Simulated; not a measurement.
Au(CO)Cl (AuCClO), 4 atoms. Hardware: 4 threads of INTEL XEON PLATINUM 8581C on a shared host.

In the def2 sets Au takes a core potential; there is no spin–orbit coupling. Correlated methods freeze 7 core orbitals; core or outer-core shells of Au are correlated, in sets that lack core-valence functions.

How many basis functions does each of these runs have, and roughly what does it cost? PBE0-D4/def2-TZVPD, charge -1 doublet at the geometry of the charge 0 singlet, energy, from earlier orbitals; PBE-D4/def2-TZVPD, charge 0 singlet, energy, from earlier orbitals; PBE-D4/def2-SVP, charge 0 singlet, energy, from earlier orbitals; LDA (SPW92)/def2-TZVP, charge 0 singlet, energy, from earlier orbitals; PBE-D4/def2-TZVP, charge 0 triplet at the geometry of the charge 0 singlet, energy, from earlier orbitals; CCSD(T)/def2-TZVPP, charge 1 doublet at the geometry of the charge 0 singlet, energy, from earlier orbitals; ωB97X-V/def2-TZVP, charge 0 singlet, energy, from earlier orbitals; revPBE-D4/def2-TZVP, charge 0 singlet, energy, from earlier orbitals; r2SCAN-D4/def2-TZVP, charge 0 singlet, energy, from earlier orbitals; r2SCAN-D4/def2-TZVP, charge 0 triplet at the geometry of the charge 0 singlet, energy, from earlier orbitals; PBE0-D4/def2-TZVPD, charge 0 singlet, energy, from earlier orbitals; PBE0-D4/def2-TZVP, charge 0 triplet at the geometry of the charge 0 singlet, energy.

Other jobs shared the machine, so times can vary by a factor of up to 3. A dash marks memory too small to be measured apart from the calling script's.

```
                                                                                                         run  functions  fitting or Cholesky vectors  wall time  peak host memory (GiB)
                                            PBE-D4/def2-SVP, charge 0 singlet, energy, from earlier orbitals         78                          816      0.4 s                       –
                                      LDA (SPW92)/def2-TZVP, charge 0 singlet, energy, from earlier orbitals        139                          945     0.45 s                       –
                                        revPBE-D4/def2-TZVP, charge 0 singlet, energy, from earlier orbitals        139                          945     0.65 s                       –
                                          PBE-D4/def2-TZVPD, charge 0 singlet, energy, from earlier orbitals        166                         1006      0.9 s                       –
                                         PBE0-D4/def2-TZVPD, charge 0 singlet, energy, from earlier orbitals        166                         1077      1.3 s                       –
                                        r2SCAN-D4/def2-TZVP, charge 0 singlet, energy, from earlier orbitals        139                          945      1.3 s                       –
                                          ωB97X-V/def2-TZVP, charge 0 singlet, energy, from earlier orbitals        139                          955      2.2 s                       –
   PBE-D4/def2-TZVP, charge 0 triplet at the geometry of the charge 0 singlet, energy, from earlier orbitals        139                          945        6 s                       –
PBE0-D4/def2-TZVPD, charge -1 doublet at the geometry of the charge 0 singlet, energy, from earlier orbitals        166                         1077       11 s                     0.7
                         PBE0-D4/def2-TZVP, charge 0 triplet at the geometry of the charge 0 singlet, energy        139                         1010       13 s                    0.59
r2SCAN-D4/def2-TZVP, charge 0 triplet at the geometry of the charge 0 singlet, energy, from earlier orbitals        139                          945       18 s                       –
 CCSD(T)/def2-TZVPP, charge 1 doublet at the geometry of the charge 0 singlet, energy, from earlier orbitals        160                         1058    2.2 min                     2.4
```

Cost: 12 timed runs behind this (inputs of 4 atoms) needed 0.4 s to 2.2 min of wall time each (median 1.7 s), on 4 threads of Intel Xeon Platinum 8581C. Among them: PBE-D4/def2-SVP single point, 0.4 s; PBE-D4/def2-TZVPD single point, 0.9 s; wB97X-V/def2-TZVP single point, 2.2 s; PBE-D4/def2-TZVP single point, 6 s; r2SCAN-D4/def2-TZVP single point (2 runs), 1.3 to 18 s each; CCSD(T)/def2-TZVPP single point, 2.2 min. Launch command: `dft run in.yaml --threads 4 --pin off --events-out ev --progress --plain --max-ram 3916MiB`. This isn't a like-for-like benchmark. The machines were shared, so the times are rough. The program was a development build.
